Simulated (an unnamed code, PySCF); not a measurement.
System: sum formula LiO$_{4}$H$_{8}$ (charge +1, singlet). It need not be the lowest isomer of its formula. 
Structure (B3LYP-D3(BJ)/def2-TZVP (unnamed code) minimum search):
SMILES: [OH2]->[Li+](<-[OH2])(<-[OH2])<-[OH2]
```xyz
13

Li     0.0000     0.0000     0.0000
O      1.6214    -0.3517    -1.0072
H      1.8420     0.0442    -1.8579
H      2.3867    -0.8745    -0.7432
O      0.5052     0.3404     1.8428
H      1.2503     0.8553     2.1723
H      0.0841    -0.0544     2.6147
O     -0.9297     1.5360    -0.7371
H     -1.4950     1.5742    -1.5167
H     -0.9700     2.4079    -0.3282
O     -1.1969    -1.5247    -0.0985
H     -2.1420    -1.5549     0.0876
H     -0.9560    -2.3977    -0.4286
```
Charge +1, spin multiplicity 1.

Total electronic energies in hartree. Cores are frozen in the correlated levels unless marked. Spin-orbit coupling is left out. No relativistic terms. CBS(X,Y): correlation extrapolated as X^-3; Hartree-Fock from the larger set. [CCSD(T)-MP2]/basis is that difference in the basis named.

```
level                                                                 program  energy (Eh)
-------------------------------------------------------------  --------------  -----------
HF-D4/def2-TZVPD                                                PySCF + dftd4   -311.65889
PBE0/STO-3G                                                           unnamed   -308.57769
TPSSh-D4/def2-TZVPD                                             PySCF + dftd4   -313.29006
CAM-B3LYP/def2-TZVPD                                                    PySCF   -313.19206
B2GP-PLYP-D4/def2-TZVPD                                       unnamed + dftd4   -313.02759
MP2/STO-3G                                                            unnamed   -307.56854
SCS-MP2/def2-TZVPP                                                    unnamed   -312.68708
CCSD/6-31G                                                            unnamed   -311.94201
RI-MP2/CBS(def2-TZVPPD,def2-QZVPPD)+[CCSD(T)-MP2]/def2-TZVPPD         unnamed    -312.9119
```

Totals of different functionals don't rank their quality; only differences between species are comparable.
